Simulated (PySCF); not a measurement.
Compound: C5H8NO3S (charge -1).
Geometry (GFN2-xTB, Å), atoms numbered from 1 in this order:
```
atom  x, y, z in Å
C1    -1.4933    1.0657   -0.9452
C2    -0.4154    0.0985   -0.5220
C3     0.5794    0.7012    0.4459
C4     1.7248   -0.2784    0.7382
C5     2.6817   -0.3141   -0.3217
N6     3.4638   -0.3121   -1.1615
S7    -1.3153   -1.2188    0.4158
O8    -0.3165   -2.2571    0.7064
O9    -2.3747   -1.6786   -0.4726
O10   -1.7964   -0.5375    1.6155
H11   -2.2107    0.5396   -1.5696
H12   -2.0143    1.4043   -0.0513
H13   -1.0953    1.9284   -1.4852
H14    0.0669   -0.3837   -1.3718
H15    0.0319    0.8781    1.3750
H16    0.9741    1.6570    0.0760
H17    1.2573   -1.2720    0.8516
H18    2.2433   -0.0142    1.6649
```

Computed at PBE0/pcSseg-1 (PySCF, non-relativistic), with Q(14N) = 0.02044 b, Q(33S) = −0.0678 b, Q(17O) = −0.0256 b: N6, 14N (I = 1): χzz = -4.269 MHz, η = 0.095; S7, 33S (I = 3/2): χzz = -2.322 MHz, η = 0.790; O8, 17O (I = 5/2): χzz = -8.653 MHz, η = 0.177; O9, 17O (I = 5/2): χzz = -8.345 MHz, η = 0.195; O10, 17O (I = 5/2): χzz = -8.177 MHz, η = 0.218.

Task: Where would the pure quadrupole (NQR) lines of 14N at N6 fall for the rigid, isolated species?

Result: From ν± = (3/4)|χ|(1 ± η/3) and ν0 = |χ|η/2: ν+ 3.303 MHz, ν− 3.100 MHz, ν0 0.203 MHz (nitrile nitrogen).

Task: Find the zero-field quadrupole resonance frequencies of 33S at S7.

Result: From ν = (|χ|/2)√(1 + η²/3): ν = 1.276 MHz (sulfonyl sulfur).

Task: Where would the pure quadrupole (NQR) lines of 17O at O8 fall for the rigid, isolated species?

Result: From the eigenvalues of H = χ/[4I(2I − 1)] × [3Iz² − I(I + 1) + η(Ix² − Iy²)], steps between neighbouring levels, labelled as for η = 0: ±1/2↔±3/2 1.342 MHz, ±3/2↔±5/2 2.580 MHz (oxygen bonded to S).

Task: Find the zero-field quadrupole resonance frequencies of 17O at O9.

Result: From the eigenvalues of H = χ/[4I(2I − 1)] × [3Iz² − I(I + 1) + η(Ix² − Iy²)], steps between neighbouring levels, labelled as for η = 0: ±1/2↔±3/2 1.303 MHz, ±3/2↔±5/2 2.485 MHz (oxygen bonded to S).

Task: Where would the pure quadrupole (NQR) lines of 17O at O10 fall for the rigid, isolated species?

Result: From the eigenvalues of H = χ/[4I(2I − 1)] × [3Iz² − I(I + 1) + η(Ix² − Iy²)], steps between neighbouring levels, labelled as for η = 0: ±1/2↔±3/2 1.289 MHz, ±3/2↔±5/2 2.430 MHz (oxygen bonded to S).

In a crystal, neighbours and librations shift these lines. The pcSseg-1 basis has no diffuse functions, a weakness for an anion. GFN2-xTB bond lengths can be off by several hundredths of an ångström, more for odd bonds, and the gradients follow them. With a basis this small, the couplings can be 20 % off.

One conformer stands for the species.

Time and hardware: the PBE0/pcSseg-1 NMR shielding run behind this (18 atoms in its input) needed 68 s of wall time on one thread (processor not recorded).
